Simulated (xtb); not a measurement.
xtb input (GFN2-xTB):

```bash
xtb mol.xyz --gfn 2 --sp --chrg 0 --uhf 1
```
mol.xyz:
```
3

Ga     0.39713029    -0.00459403     0.42121933
Cl     0.98926004     0.33117172    -1.65455401
Cl    -1.71343880    -0.32279437     0.88644818
```

Output:

```
-----------------------------------------------------------
     |                   =====================                   |
     |                           x T B                           |
     |                   =====================                   |
     |                         S. Grimme                         |
     |          Mulliken Center for Theoretical Chemistry        |
     |                    University of Bonn                     |
      -----------------------------------------------------------

   xtb is free software: you can redistribute it and/or modify it under
   the terms of the GNU Lesser General Public License as published by
   the Free Software Foundation, either version 3 of the License, or
   (at your option) any later version.

   xtb is distributed in the hope that it will be useful,
   but WITHOUT ANY WARRANTY; without even the implied warranty of
   MERCHANTABILITY or FITNESS FOR A PARTICULAR PURPOSE.  See the
   GNU Lesser General Public License for more details.

   Cite this work as:
   * C. Bannwarth, E. Caldeweyher, S. Ehlert, A. Hansen, P. Pracht,
     J. Seibert, S. Spicher, S. Grimme, WIREs Comput. Mol. Sci., 2020, 11,
     e01493. DOI: 10.1002/wcms.1493

   for GFN2-xTB:
   * C. Bannwarth, S. Ehlert and S. Grimme., J. Chem. Theory Comput., 2019,
     15, 1652-1671. DOI: 10.1021/acs.jctc.8b01176
   for GFN1-xTB:
   * S. Grimme, C. Bannwarth, P. Shushkov, J. Chem. Theory Comput., 2017,
     13, 1989-2009. DOI: 10.1021/acs.jctc.7b00118
   for GFN0-xTB:
   * P. Pracht, E. Caldeweyher, S. Ehlert, S. Grimme, ChemRxiv, 2019, preprint.
     DOI: 10.26434/chemrxiv.8326202.v1
   for GFN-FF:
   * S. Spicher and S. Grimme, Angew. Chem. Int. Ed., 2020, 59, 15665-15673.
     DOI: 10.1002/anie.202004239

   for ALPB and GBSA implicit solvation:
   * S. Ehlert, M. Stahn, S. Spicher, S. Grimme, J. Chem. Theory Comput.,
     2021, 17, 4250-4261. DOI: 10.1021/acs.jctc.1c00471

   for ddCOSMO and CPCM-X implicit solvation:
   * M. Stahn, S. Ehlert, S. Grimme, J. Phys. Chem. A,
     2023, XX, XXXX-XXXX. DOI: 10.1021/acs.jpca.3c04382

   for DFT-D4:
   * E. Caldeweyher, C. Bannwarth and S. Grimme, J. Chem. Phys., 2017,
     147, 034112. DOI: 10.1063/1.4993215
   * E. Caldeweyher, S. Ehlert, A. Hansen, H. Neugebauer, S. Spicher,
     C. Bannwarth and S. Grimme, J. Chem. Phys., 2019, 150, 154122.
     DOI: 10.1063/1.5090222
   * E. Caldeweyher, J.-M. Mewes, S. Ehlert and S. Grimme, Phys. Chem. Chem. Phys.
     2020, 22, 8499-8512. DOI: 10.1039/D0CP00502A

   for sTDA-xTB:
   * S. Grimme and C. Bannwarth, J. Chem. Phys., 2016, 145, 054103.
     DOI: 10.1063/1.4959605

   in the mass-spec context:
   * V. Asgeirsson, C. Bauer and S. Grimme, Chem. Sci., 2017, 8, 4879.
[...]
        13                         -0.0266249              -0.7245
        14                         -0.0042418              -0.1154
       ...                                ...                  ...
        27                          1.1534999              31.3883
      -------------------------------------------------------------
                  HL-Gap            0.1929427 Eh            5.2502 eV
             Fermi-level           -0.3488707 Eh           -9.4933 eV

 SCC (total)                   0 d,  0 h,  0 min,  0.009 sec
 SCC setup                      ...        0 min,  0.000 sec (  2.313%)
 Dispersion                     ...        0 min,  0.000 sec (  0.505%)
 classical contributions        ...        0 min,  0.000 sec (  0.552%)
 integral evaluation            ...        0 min,  0.002 sec ( 22.924%)
 iterations                     ...        0 min,  0.004 sec ( 48.481%)
 molecular gradient             ...        0 min,  0.002 sec ( 22.085%)
 printout                       ...        0 min,  0.000 sec (  2.818%)

         :::::::::::::::::::::::::::::::::::::::::::::::::::::
         ::                     SUMMARY                     ::
         :::::::::::::::::::::::::::::::::::::::::::::::::::::
         :: total energy             -10.401704627367 Eh    ::
         :: gradient norm              0.004331309851 Eh/a0 ::
         :: HOMO-LUMO gap              5.250237308841 eV    ::
         ::.................................................::
         :: SCC energy               -10.405423475433 Eh    ::
         :: -> isotropic ES            0.009949151371 Eh    ::
         :: -> anisotropic ES          0.001809068444 Eh    ::
         :: -> anisotropic XC         -0.000071093315 Eh    ::
         :: -> dispersion             -0.001963397401 Eh    ::
         :: repulsion energy           0.003718848066 Eh    ::
         :: add. restraining           0.000000000000 Eh    ::
         :: total charge               0.000000000000 e     ::
         :::::::::::::::::::::::::::::::::::::::::::::::::::::

           -------------------------------------------------
          |                Property Printout                |
           -------------------------------------------------

    * Orbital Energies and Occupations

         #    Occupation            Energy/Eh            Energy/eV
      -------------------------------------------------------------
         1        2.0000           -1.0657477             -29.0005
         2        2.0000           -1.0642829             -28.9606
         3        2.0000           -0.5521081             -15.0236
         4        2.0000           -0.4641786             -12.6309
         5        2.0000           -0.4576583             -12.4535
         6        2.0000           -0.4531879             -12.3319
         7        2.0000           -0.4526803             -12.3181
         8        2.0000           -0.4436111             -12.0713
         9        1.0000           -0.3816048             -10.3840 (HOMO)
        10                         -0.1886622              -5.1338 (LUMO)
        11                         -0.1273356              -3.4650
        12                         -0.0779024              -2.1198
Note: The following floating-point exceptions are signalling: IEEE_UNDERFLOW_FLAG IEEE_DENORMAL
normal termination of xtb
        13                         -0.0266249              -0.7245
        14                         -0.0042418              -0.1154
        15                          0.0056021               0.1524
        16                          0.0097054               0.2641
        17                          0.0113784               0.3096
        18                          0.0113951               0.3101
        19                          0.0114486               0.3115
        20                          0.0119319               0.3247
       ...                                ...                  ...
        27                          1.1534999              31.3883
      -------------------------------------------------------------
                  HL-Gap            0.1929427 Eh            5.2502 eV
             Fermi-level           -0.3488707 Eh           -9.4933 eV

     #   Z          covCN         q      C6AA      α(0)
     1  31 Ga       1.577     0.224   219.639    33.665
     2  17 Cl       0.788    -0.112   102.511    15.488
     3  17 Cl       0.788    -0.112   102.511    15.488

 Mol. C6AA /au·bohr⁶  :       1196.526621
 Mol. C8AA /au·bohr⁸  :      80621.446885
 Mol. α(0) /au        :         64.641064

Wiberg/Mayer (AO) data.
largest (>0.10) Wiberg bond orders for each atom

 ---------------------------------------------------------------------------
     #   Z sym  total        # sym  WBO       # sym  WBO       # sym  WBO
 ---------------------------------------------------------------------------
     1  31 Ga   2.429 --     3 Cl   1.215     2 Cl   1.215
     2  17 Cl   1.392 --     1 Ga   1.215     3 Cl   0.177
     3  17 Cl   1.392 --     1 Ga   1.215     2 Cl   0.177
 ---------------------------------------------------------------------------

Topologies differ in total number of bonds
Writing topology from bond orders to xtbtopo.mol

molecular dipole:
                 x           y           z       tot (Debye)
 q only:        0.322      -0.004       0.341
   full:        0.492      -0.006       0.522       1.823
molecular quadrupole (traceless):
                xx          xy          yy          xz          yz          zz
 q only:       -0.764      -0.531       1.270       2.097       0.499      -0.505
  q+dip:       -0.695      -0.618       1.014       3.078       0.566      -0.319
   full:       -1.836      -1.219       3.111       4.535       1.150      -1.275

           -------------------------------------------------
          | TOTAL ENERGY              -10.401704627367 Eh   |
          | GRADIENT NORM               0.004331309851 Eh/α |
          | HOMO-LUMO GAP               5.250237308841 eV   |
           -------------------------------------------------

------------------------------------------------------------------------
------------------------------------------------------------------------
 total:
 SCF:
```
